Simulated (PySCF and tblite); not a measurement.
The numbers below are computed, except where a source is named.
3 regioisomers of C₇H₁₂O:

```csv
isomer,SMILES
A,[CH3:1][CH:2]1[CH2:3][CH2:4][C:5](=[O:6])[CH2:7][CH2:8]1
B,[CH3:1][C@@H:2]1[CH2:3][CH2:4][CH2:5][C:6](=[O:7])[CH2:8]1
C,[CH3:1][C@@H:2]1[CH2:3][CH2:4][CH2:5][CH2:6][C:7]1=[O:8]
```

Each isomer is a Boltzmann average at 298.15 K over at most 5 conformers: GFN2-xTB geometries, energies PBE0/pcSseg-1 (D3(BJ) added where defined), GIAO shieldings PBE0/pcSseg-1, GFN2-xTB thermal terms. Programs: PySCF with density fitting and tblite.

Q: What shifts does each isomer give (ppm; of two unlike H on one atom, a is the less shielded)?

A: 
A: ¹H (against TMS): 2.32 (H4a/H7a, 2H), 2.30 (H4b/H7b, 2H), 1.98 (H3a/H8a, 2H), 1.67 (H2, 1H), 1.38 (H3b/H8b, 2H), 1.10 (H1, 3H). ¹³C (against TMS): 214.1 (C5), 44.1 (C4/C7), 39.4 (C3/C8), 35.5 (C2), 23.3 (C1).

B: ¹H (against TMS): 2.28 (H8a, 1H), 2.27 (H5a, 1H), 2.19 (H5b, 1H), 2.08 (H4a, 1H), 1.93 (H8b, 1H), 1.81 (H3a, 1H), 1.73 (H2, 1H), 1.69 (H4b, 1H), 1.24 (H3b, 1H), 1.08 (H1, 3H). ¹³C (against TMS): 213.9 (C6), 53.1 (C8), 44.8 (C5), 39.0 (C2), 37.5 (C3), 30.1 (C4), 24.6 (C1).

C: ¹H (against TMS): 2.37 (H6a, 1H), 2.25 (H6b, 1H), 2.17 (H2, 1H), 2.12 (H5a, 1H), 2.07 (H3a, 1H), 1.87 (H4a, 1H), 1.65 (H4b, 1H), 1.62 (H5b, 1H), 1.26 (H3b, 1H), 1.03 (H1, 3H). ¹³C (against TMS): 216.7 (C7), 48.7 (C2), 45.9 (C6), 40.8 (C3), 33.1 (C5), 30.0 (C4), 17.8 (C1).

Shifts are unscaled: against experiment ¹³C can be off by 15 ppm or more and ¹H by 0.8 ppm.

The run behind this (20 atoms in its input) took 16 min of wall time on one thread of AMD EPYC, with a peak memory of 1.2 GiB. The host was shared with other jobs, which can slow a run.
